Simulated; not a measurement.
The numbers below are computed, except where a source is named.
The neptunium ion Np3+, configuration [Rn] 5f4.

Code: a radial shooting solver on a logarithmic mesh with Libxc functionals. Model: Dirac Kohn-Sham, LDA (Slater exchange, Perdew-Wang correlation), spin-unpolarised, spherical densities, point nucleus; open shells are shared between the two j in proportion to 2j + 1.

Energy parts (eV):
| part | energy |
|---|---|
| total | -785418.09 |
| kinetic | 969586.27 |
| electron-nucleus | -2032475.66 |
| Hartree | 290347.89 |
| exchange-correlation | -12876.58 |

Orbitals (lengths in bohr, moments of r in powers of bohr):
orbital     occ.  eigenvalue (eV)      <r>      <r^2>  small-component weight
1s1/2          2        -118874.7  0.01343  0.0002537                1.31e-01
2s1/2          2        -22312.56  0.05558   0.003732                3.09e-02
2p1/2          2        -21523.24  0.04495   0.002566                3.10e-02
2p3/2          4        -17485.27  0.05532   0.003731                2.61e-02
3s1/2          2        -5669.728   0.1448    0.02416                1.06e-02
3p1/2          2        -5311.319   0.1360    0.02168                1.06e-02
3p3/2          4        -4378.320   0.1546    0.02780                9.12e-03
3d3/2          4        -3813.383   0.1332    0.02082                9.02e-03
3d5/2          6        -3625.208   0.1387    0.02245                8.66e-03
4s1/2          2        -1471.062   0.3145     0.1118                3.87e-03
4p1/2          2        -1309.317   0.3127     0.1114                3.77e-03
4p3/2          4        -1064.467   0.3496     0.1389                3.20e-03
4d3/2          4        -807.6642   0.3458     0.1378                3.00e-03
4d5/2          6        -762.8052   0.3568     0.1465                2.86e-03
4f5/2          6        -424.7863   0.3449     0.1392                2.52e-03
4f7/2          8        -412.9835   0.3503     0.1435                2.47e-03
5s1/2          2        -347.5384   0.6529     0.4768                1.26e-03
5p1/2          2        -284.1384   0.6784     0.5171                1.17e-03
5p3/2          4        -225.0129   0.7582     0.6454                9.70e-04
5d3/2          4        -132.4265   0.8466     0.8143                7.74e-04
5d5/2          6        -123.6461   0.8748     0.8694                7.31e-04
5f5/2    1.71429         -27.6752    1.335      2.157                3.39e-04
5f7/2    2.28571         -26.6680    1.368      2.270                3.24e-04
6s1/2          2         -72.9309    1.432      2.289                3.11e-04
6p1/2          2         -54.3314    1.591      2.837                2.51e-04
6p3/2          4         -44.3524    1.810      3.670                1.94e-04

The highest occupied level is 5f7/2 at -26.668 eV. For comparison, the ionisation energy in NIST's Atomic Spectra Database is 33.8 eV (semi-empirical). In exact Kohn-Sham theory the highest level is minus the ionisation energy, but local and semilocal functionals leave it too shallow, through self-interaction and a potential that decays too fast; potentials with the right tail come closer. Summed over all electrons, <r^2> = 51.72 bohr^2, which gives a Langevin (diamagnetic) susceptibility term of -41 x 10^-6 cm^3/mol.

Beside tabulated values, note that spin-unpolarised runs miss the spin-polarisation part of the exchange energy of open shells.

Timing: the run behind this took 0.2 s (wall time) on one thread (processor not recorded).
